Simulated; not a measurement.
Q: Charge is removed step by step from the 4s1/2 level of the rubidium ion Rb3+, starting from [Ar] 3d10 4s2 4p4. Method: Dirac Kohn-Sham, PBE, spin-unpolarised, spherical densities, finite nucleus; open shells fill j = l - 1/2 first; Fermi nuclear charge, rms radius 4.2036 fm; computed with a radial shooting solver on a logarithmic mesh with Libxc functionals. At the starting occupation the eigenvalue is -63.946 eV. Estimate the energy to remove one whole electron from this level, the eigenvalue at the end, and how far E(n) bends from a straight line.

A: Delta-SCF 71.490 eV; final eigenvalue -79.148 eV; the deviation from the straight line is -1.901 eV at 0.5 electron removed, the largest on the grid computed. Slater's transition state (half an electron removed) gives 71.462 eV. Integrating minus the eigenvalue over the occupation (Janak's theorem) gives 71.490 eV. The mean slope of the eigenvalue, de/dn, is 15.2 eV per electron.

Cost: 9 timed runs behind this needed 0.09 s of wall time each, on one thread (processor not recorded).
